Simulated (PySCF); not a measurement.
trans-dichloroethylene cation (C₂H₂Cl₂), SMILES Cl/C=C/Cl (connectivity only; charge and spin as stated), charge +1, multiplicity 2. Atoms are numbered in the order given.

```xyz
6

Cl    -0.0561     2.0990     0.0000
C      0.4625     0.5263     0.0000
C     -0.4625    -0.5263     0.0000
Cl     0.0561    -2.0990     0.0000
H      1.5472     0.3494     0.0000
H     -1.5472    -0.3494     0.0000
```
Charge +1, spin multiplicity 2.

Coordinates come from a r2SCAN-D4/def2-SVP optimisation. The spin state was assumed, not searched.

All values below come from PBE0/pcH-1 in PySCF.

Unrestricted Kohn–Sham, ⟨S²⟩ = 0.752. Hyperfine tensors hold the contact and dipolar terms, without spin-orbit corrections.

Computed hyperfine couplings:
| nucleus | A(iso) (MHz) | A(iso) (G) | dipolar principal values (MHz) |
|---|---|---|---|
| 35Cl no. 1 | 9.3 | 3.3 | -47.7, -44.5, 92.2 |
| 13C no. 2 | 15.9 | 5.7 | -28.4, -26.0, 54.4 |
| 13C no. 3 | 15.9 | 5.7 | -28.4, -26.0, 54.4 |
| 35Cl no. 4 | 9.3 | 3.3 | -47.7, -44.5, 92.2 |
| 1H no. 5 | -25.0 | -8.9 | -11.4, -4.5, 15.9 |
| 1H no. 6 | -25.0 | -8.9 | -11.4, -4.5, 15.9 |

Q: And the g tensor (effective nuclear charges for spin-orbit coupling, GIAO)? (An estimate is asked for; the answer gives what the named calculation found.)

A: principal values 2.0017, 2.0164, 2.0383; isotropic 2.0188.
